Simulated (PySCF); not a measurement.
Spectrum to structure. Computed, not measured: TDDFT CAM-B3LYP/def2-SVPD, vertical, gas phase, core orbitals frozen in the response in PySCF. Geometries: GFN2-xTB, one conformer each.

```tsv
state	ν̃ (cm⁻¹)	f	main configurations (H = HOMO, L = LUMO)
S1	41220	0.0098	H→L+1 (54%), H→L (30%)
S2	50540	0.011	H→L (60%), H→L+1 (28%)
S3	55440	0.019	H-1→L (85%)
S4	58180	0.107	H-1→L+1 (62%)
S5	58790	0.0067	H→L+2 (76%), H-1→L+1 (12%)
S6	61020	0.046	H-2→L+1 (33%), H-2→L (23%), H→L+3 (19%)
S7	62450	0.038	H→L+3 (24%), H-5→L+1 (16%), H-1→L+2 (13%)
S8	62910	0.064	H-5→L+1 (32%), H-5→L (14%), H→L+3 (10%)
```

Triplets computed (Tamm–Dancoff): 4.45, 5.57, 5.73 eV.

Orbital energies (eV): HOMO-3 -10.89, HOMO-2 -10.48, HOMO-1 -10.10, HOMO -9.24, LUMO 0.17, LUMO+1 0.34, LUMO+2 1.07.

**Question.** Which structure fits?
A. `O([SiH2][SiH3])CC(F)(F)F`
B. `FC[SiH2]C#CC1=CC1`
C. `C#C/C=C(F)/C=C\[SiH3]`
D. `O(C)C([Si@H](F)[SiH2]C)=O`
E. `O=COC1=C[SiH2]C1=O`

**Answer.** D. Its S1 lies at 5.11 eV; the nearest of the others has S1 at 4.67 eV. S1 is HOMO→LUMO+1 (54%), HOMO→LUMO (30%). Löwdin shares by element: HOMO oxygen 52%, carbon 15% or more, silicon 13% or more (atoms not listed hold the other 20%); LUMO silicon 45%, carbon 10% or more, hydrogen 10% or more (atoms not listed hold the other 36%). At the same level the other candidates give, for their lowest levels:
- `O=COC1=C[SiH2]C1=O`: 3.35 eV (f 0.001); 5.49 eV (f 0.004); 5.67 eV (f 0.001); 5.69 eV (f 0.037); 6.17 eV (f 0.138); T1 2.82 eV; HOMO -8.57, LUMO -0.93 eV
- `FC(F)(F)CO[SiH2][SiH3]`: 6.92 eV (f 0.042); 7.12 eV (f 0.011); 7.58 eV (f 0.023); 8.15 eV (f 0.013); 8.24 eV (f 0.013); T1 6.14 eV; HOMO -9.94, LUMO 0.43 eV
- `FC[SiH2]C#CC1=CC1`: 4.54 eV (f 0.000); 4.80 eV (f 0.245); 5.44 eV (f 0.000); 6.37 eV (f 0.003); 6.52 eV (f 0.218); T1 2.96 eV; HOMO -8.30, LUMO -0.61 eV
- `C#C/C=C(F)/C=C\[SiH3]`: 4.67 eV (f 0.813); 5.18 eV (f 0.000); 5.89 eV (f 0.000); 6.18 eV (f 0.001); 6.38 eV (f 0.111); T1 2.56 eV; HOMO -7.92, LUMO -1.00 eV

Conformer computed: `[CH3:1][O:2][C:3](=[O:4])[Si@H:5]([F:6])[SiH2:7][CH3:8]`: C1–O2–C3–O4 1°, O2–C3–Si5–F6 -7°, C3–Si5–Si7–C8 -59°.

Timing: 5 timed runs behind this (TDDFT CAM-B3LYP/def2-SVPD; inputs of 12 to 17 atoms) needed 39 s to 2.2 min of wall time each (median 1.7 min), on one thread of Arm Neoverse N1 or Arm Neoverse V1. The hosts were shared with other jobs, which can slow a run.
